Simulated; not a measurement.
A set of 12 reactions (redistribution), with CCSD(T)/CBS values in kJ/mol:

| reaction | ΔE |
| --- | --- |
| `ClBB[SeH]` + `FC1O[SiH2]1` → `[SeH]C1O[SiH2]1` + `FBBCl` | -61.6 |
| `NB[SiH2]N` + `FCS[SiH3]` → `N[SiH2]CS[SiH3]` + `NBF` | -252.3 |
| `O[CH2][Zn][SH]` + `C[SiH](F)S` → `[SH][Zn][SH]` + `C[SiH](F)CO` | -56.8 |
| `FC([SiH3])[SiH2]S` + `OBOCF` → `FCOB[SiH2]S` + `OC(F)[SiH3]` | 209.7 |
| `FC(Cl)[TeH]` + `C[SiH2]C(=O)O` → `O=C(O)[TeH]` + `C[SiH2]C(F)Cl` | -24.0 |
| `N[CH2][Zn][SiH3]` + `FB(F)Br` → `N[CH2][Zn][F]` + `FB([SiH3])Br` | 76.9 |
| `FC(Cl)[TeH]` + `BC([SiH3])Cl` → `[SiH3]C(Cl)[TeH]` + `BC(F)Cl` | -12.6 |
| `C[SiH](O)[SiH2]O` + `P[NH][ZnH]` → `C[SiH](O)P` + `O[SiH2][NH][ZnH]` | -143.6 |
| `NB(Cl)Cl` + `C[C](F)(F)[GeH3]` → `NB(F)Cl` + `C[C](F)(Cl)[GeH3]` | -51.2 |
| `C[SiH2][SiH]1C=N1` + `BCN[SiH3]` → `BCN[SiH2]C` + `[SiH3][SiH]1C=N1` | -5.5 |
| `C[O][W]([F])(=[S])([Cl])[Cl]` + `OC[SiH2][SiH3]` → `C[O][W]([OH])([F])(=[S])[Cl]` + `[SiH3][SiH2]CCl` | -36.0 |
| `[OH][AlH][SbH][Cl]` + `[SiH3]N[SiH3]` → `[OH][AlH][NH][SiH3]` + `[SiH3][SbH][Cl]` | -22.0 |

Computed with an electronic-structure code on PBE0-D4/def2-TZVP structures; ΔE is electronic, products minus reactants. CCSD(T)/CBS adds triple-zeta CCSD(T) − MP2 to the extrapolated MP2 energy (def2 sets, frozen cores). This one scheme is used for every species. Functionals use def2-TZVPP. def2 core potentials past Kr. For Br, Ge, Sb, Se, Te, W outer-core shells are correlated without core-valence functions, which leaves a few kJ/mol of doubt a bond. Scalar relativity is left out up to krypton. Each species was taken in one conformer, which may not be the lowest. Close contacts that the SMILES don't draw, and that count in the energies: Cl···B 2.15 Å in `BC(F)Cl`.

(1) Give the mean, mean absolute and largest difference (level minus CCSD(T)/CBS, kJ/mol) for: PBE-D4, r2SCAN-D4, PBE0-D4, ωB97M-V, PBE, r2SCAN, PBE0, HF/def2-TZVPP, MP2/def2-TZVPP, MP2/def2-QZVPP, SCS-MP2/def2-QZVPP, HF/CBS(def2), MP2/CBS(def2), CCSD/CBS(def2). (An estimate is asked.)

The largest T1 diagnostic in the set is 0.021, for `C[O][W]([OH])([F])(=[S])[Cl]` (customary mark 0.02).

CCSD(T)/CBS is a level of theory with its own doubt, and the functionals carry their triple-zeta basis error, so these figures describe this set and don't rank the functionals.

## Answers

(1) Computed: 
| level | mean | mean absolute | largest |
| --- | --- | --- | --- |
| PBE-D4 | 5.7 | 10.0 | 22.7 |
| r2SCAN-D4 | 2.5 | 5.1 | 12.6 |
| PBE0-D4 | 4.3 | 6.7 | 13.5 |
| ωB97M-V | 2.5 | 3.1 | 12.3 |
| PBE | 6.3 | 10.8 | 27.2 |
| r2SCAN | 2.7 | 5.2 | 12.8 |
| PBE0 | 4.8 | 7.4 | 15.4 |
| HF/def2-TZVPP | 1.2 | 6.9 | 21.2 |
| MP2/def2-TZVPP | -0.3 | 5.8 | -13.8 |
| MP2/def2-QZVPP | -1.1 | 5.6 | -15.1 |
| SCS-MP2/def2-QZVPP | -0.5 | 3.2 | -8.9 |
| HF/CBS(def2) | 0.3 | 6.5 | 21.4 |
| MP2/CBS(def2) | -1.2 | 5.8 | -15.8 |
| CCSD/CBS(def2) | 0.0 | 1.4 | 4.9 |

Wall-clock times of runs on species here (4 to 15 atoms): PBE-D4/def2-TZVPP single point (47 runs), 0.45 to 16 s each on 2 to 4 threads, plus one NVIDIA H100 GPU for 4 of the runs; B97M-V/def2-TZVPP single point (29 runs), 1.1 to 19 s each on 2 to 4 threads, plus one NVIDIA H100 GPU for 2 of the runs; PBE0-D4/def2-TZVP relaxation (47 runs), 3 s to 2.6 min each on 2 to 4 threads, plus one NVIDIA H100 GPU for 5 of the runs; PBE0-D4/def2-TZVP vibrational analysis (29 runs), 11 s to 4.4 min each on 2 to 4 threads, plus one NVIDIA H100 GPU for 2 of the runs. They ran on various AMD EPYC, Arm Neoverse and Intel Xeon processors (where recorded). Some hosts and some GPUs were shared with other jobs. The program was a development build.
